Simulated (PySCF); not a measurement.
Geometry (Å), X unknown:
```json
{"atom": "X1", "x": "0.00", "y": "0.00", "z": "0.00"}
{"atom": "C2", "x": "-0.02", "y": "-0.02", "z": "2.06"}
{"atom": "N3", "x": "-0.03", "y": "-0.03", "z": "3.22"}
{"atom": "C4", "x": "0.02", "y": "0.01", "z": "-2.05"}
{"atom": "N5", "x": "0.03", "y": "0.02", "z": "-3.21"}
{"atom": "C6", "x": "1.96", "y": "0.00", "z": "0.02"}
{"atom": "O7", "x": "3.09", "y": "0.00", "z": "0.03"}
{"atom": "C8", "x": "-1.96", "y": "-0.01", "z": "-0.02"}
{"atom": "O9", "x": "-3.09", "y": "-0.01", "z": "-0.03"}
{"atom": "C10", "x": "0.00", "y": "1.96", "z": "0.02"}
{"atom": "O11", "x": "0.00", "y": "3.08", "z": "0.03"}
{"atom": "C12", "x": "0.01", "y": "-1.96", "z": "-0.01"}
{"atom": "O13", "x": "0.01", "y": "-3.09", "z": "-0.02"}
```

Total charge 0, multiplicity 1, PBE0-D3(BJ)/def2-SVP geometry.

GIAO shieldings of the other atoms, PBE0, x2c-TZVPall-2c with free s on X and pcSseg-1 elsewhere, two-component X2C with screened spin–orbit coupling, gas phase (PySCF).

```csv
atoms,spin-free (ppm),with spin–orbit (ppm)
O7/O9/O11/O13,-93.0,-91.5
N3/N5,-121.1,-120.3
C2/C4,67.6,82.8
C6/C8/C10/C12,-23.1,-10.3
```

The difference holds spin–orbit coupling.

What is X, and roughly what is its own shielding with spin–orbit coupling?

Answers

X is ruthenium (Ru); σ = 519 ppm at X1. The compound is trans-Ru(CN)2(CO)4 (SMILES N#[C][Ru]([C]#N)(<-[C-]#[O+])(<-[C-]#[O+])(<-[C-]#[O+])<-[C-]#[O+]).

Of two timed runs behind this (inputs of 13 atoms), the shorter took 3.4 min of wall time and the longer 14 min, on one thread of Arm Neoverse V1. The hosts were shared with other jobs, which can slow a run.
